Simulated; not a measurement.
`N=COBN` + `NCS` → `N=CNCS` + `NBO`  (substitution at a C–O bond)

Computed with an electronic-structure code on PBE0-D4/def2-TZVP structures; ΔE is electronic, products minus reactants. CCSD(T)/CBS adds triple-zeta CCSD(T) − MP2 to the extrapolated MP2 energy (def2 sets, frozen cores). This one scheme is used for every species. DFT in def2-TZVPP. B3LYP here is the variant with VWN-RPA as its local correlation; programs differ in this. Each species was taken in one conformer, which may not be the lowest.

```json
{"level": "B3LYP-D4", "ΔE (kJ/mol)": "-49.1"}
{"level": "ωB97M-V", "ΔE (kJ/mol)": "-47.3"}
{"level": "PBE0", "ΔE (kJ/mol)": "-49.6"}
{"level": "MP2/def2-QZVPP", "ΔE (kJ/mol)": "-54.8"}
```

Problem. What does CCSD(T)/CBS give? (An estimate is asked.)

Solution. Computed: -47.6 kJ/mol. The listed levels differ from it by -1.5, 0.3, -2.0, -7.2 kJ/mol.

Largest T1 diagnostic among the species: 0.014.

In def2-TZVPP, CCSD(T) changes the Hartree–Fock value by −8.3 kJ/mol (the triples alone add −1.3 kJ/mol) and MP2 changes it by −16.2 kJ/mol. The D4 term adds −3.0 kJ/mol with B3LYP and −1.8 kJ/mol with PBE0; it sums over pairs of atoms, weighted by their polarisabilities, and B3LYP, whose exchange is more repulsive, gets the larger term.

CCSD(T)/CBS has its own doubt, a few kJ/mol and more with outer-core shells, so smaller differences from it don't rank the levels.

Wall times of runs on species here (7 to 11 atoms): PBE0-D4/def2-TZVPP single point (4 runs), 1.8 to 3.4 s each; CCSD(T)/def2-TZVPP single point (4 runs), 18 s to 2.9 min each. They ran on 2 to 4 threads of Arm Neoverse V1 or Arm Neoverse V2 (where recorded). Some hosts were shared with other jobs. The program was a development build.
